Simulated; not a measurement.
All-electron atom: Ar14+ in [He] 2s1.5 2p0.5 (fractional occupations, a model configuration). All-electron calculation, Dirac Kohn-Sham, AM05, spin-unpolarised, spherical densities, point nucleus; open shells fill j = l - 1/2 first. Program: a radial shooting solver on a logarithmic mesh with Libxc functionals.

Normalised radial functions P(r) = r R(r) (large component), r in bohr:

r	1s1/2	2p3/2
0.003389	0.4875	0.0026
0.004521	0.6356	0.0045
0.006078	0.8288	0.0081
0.008106	1.0632	0.0141
0.01081	1.3474	0.0244
0.01442	1.6803	0.0420
0.01923	2.0508	0.0715
0.02565	2.4326	0.1200
0.03449	2.7865	0.2005
0.046	3.0213	0.3222
0.06135	3.0630	0.5015
0.08183	2.8408	0.7484
0.1091	2.3415	1.0566
0.1467	1.6304	1.3962
0.1957	0.9288	1.6632
0.261	0.4018	1.7481
0.3482	0.1205	1.5530
0.4643	0.0222	1.1018
0.6243	0.0020	0.5672
0.8327	0.0001	0.1989
1.111	0.0000	0.0411

1s1/2: eigenvalue -3810.9 eV, 0 radial nodes, <r> = 0.0852 bohr, 90 % of the charge inside 0.152 bohr. 2p3/2 (empty): eigenvalue -781.57 eV, 0 radial nodes, <r> = 0.314 bohr, 90 % of the charge inside 0.505 bohr.

Run time: the run behind this needed 0.06 s (wall time) on one thread of Arm Neoverse N1. The host was shared with other jobs.
